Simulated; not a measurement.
Frontier orbitals of C2H9Al2GaS.

Z-matrix (Å, degrees):
```
Al
Al 1 2.615
C 1 1.969 2 128.2
C 1 2.201 2 50.9 3 45.6
Ga 1 2.674 2 98.7 3 40.9
H 1 1.678 2 46.3 3 -100.7
H 1 1.587 2 103.8 3 151.7
S 2 2.605 1 92.4 3 -69.5
H 2 1.580 1 128.4 3 41.9
H 2 1.582 1 95.9 3 -164.9
H 3 1.097 1 110.0 2 -44.8
H 3 1.088 1 122.8 2 -175.4
H 4 1.107 1 110.1 2 -81.2
H 5 1.557 1 151.2 2 100.5
H 8 1.343 2 89.2 1 -71.5
```

Total charge 0; spin multiplicity 1. Correlated methods include outer-core shells of Ga, which these sets cover unevenly. Scalar relativity is left out up to krypton. The bonds changed during the relaxation, so this is another structure than the one it started from. Geometry: relaxed with PBE0-D4/def2-TZVP. It is one conformer, not always the lowest. Basis def2-TZVPP, the Gaussian-basis code of the program.

(1) Compute the vertical ionisation energy as the energy of the cation minus that of the neutral molecule, at each level. (An estimate is asked.)

Answers

(1) Computed: 
```
               level  IE (eV)  difference from CCSD(T)/def2-TZVPP
   PBE-D4/def2-TZVPP     8.20                               -0.38
r2SCAN-D4/def2-TZVPP     8.31                               -0.27
  PBE0-D4/def2-TZVPP     8.45                               -0.13
 B3LYP-D4/def2-TZVPP     8.47                               -0.11
  ωB97X-V/def2-TZVPP     8.62                                0.04
  ωB97M-V/def2-TZVPP     8.60                                0.02
   B2PLYP/def2-TZVPP     8.44                               -0.13
       HF/def2-TZVPP     7.90                               -0.68
      MP2/def2-TZVPP     8.66                                0.08
     CCSD/def2-TZVPP     8.59                                0.01
  CCSD(T)/def2-TZVPP     8.58                                0.00
       HF/def2-QZVPP     7.88                               -0.70
      MP2/def2-QZVPP     8.72                                0.15
```

B3LYP here is the variant with VWN-RPA as its local correlation; programs differ in this.

Wall times of runs on this molecule (15 atoms): PBE-D4/def2-TZVPP single point, 6 s; B3LYP-D4/def2-TZVPP single point, 7 s; PBE0-D4/def2-QZVPP single point, 8.5 s; wB97X-V/def2-TZVPP single point, 14 s; CCSD(T)/def2-TZVPP single point, 27 s; PBE0-D4/def2-TZVP vibrational analysis, 2.3 min. They ran on one NVIDIA H100 GPU, with 2 threads of AMD EPYC 7R13. The hosts and some GPUs were shared with other jobs. The program was a development build.
